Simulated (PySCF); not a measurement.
## At (astatine, neutral) across methods

[Xe] 4f14 5d10 6s2 6p5, 2P determinant. Calculation: PySCF 2.14, in ANO-RCC-VTZP; scalar relativity by spin-free X2C-1e.

```json
{"method": "LDA", "E (hartree)": "-22859.18", "mean ε 6s β (eV)": "-19.253", "mean ε 6p α (eV)": "-7.153", "mean ε 6p β (eV)": "-6.574", "Σ⟨r²⟩ (bohr²)": "76.53", "⟨S²⟩": "0.751"}
{"method": "PBE", "E (hartree)": "-22872.81", "mean ε 6s β (eV)": "-18.890", "mean ε 6p α (eV)": "-7.002", "mean ε 6p β (eV)": "-6.381", "Σ⟨r²⟩ (bohr²)": "76.62", "⟨S²⟩": "0.752"}
{"method": "r2SCAN", "E (hartree)": "-22872.65", "mean ε 6s β (eV)": "-19.303", "mean ε 6p α (eV)": "-7.374", "mean ε 6p β (eV)": "-6.643", "Σ⟨r²⟩ (bohr²)": "76.38", "⟨S²⟩": "0.755"}
{"method": "PBE0", "E (hartree)": "-22872.45", "mean ε 6s β (eV)": "-20.551", "mean ε 6p α (eV)": "-8.152", "mean ε 6p β (eV)": "-7.458", "Σ⟨r²⟩ (bohr²)": "76.27", "⟨S²⟩": "0.753"}
```

**Question.** Estimate the same row for UHF.

**Answer.** E (hartree) = -22866.18007; mean ε 6s β (eV) = -24.439; mean ε 6p α (eV) = -10.789; mean ε 6p β (eV) = -9.802; Σ⟨r²⟩ (bohr²) = 76.72; ⟨S²⟩ = 0.758.

Spin-orbit coupling, absent here, splits the open shell strongly.
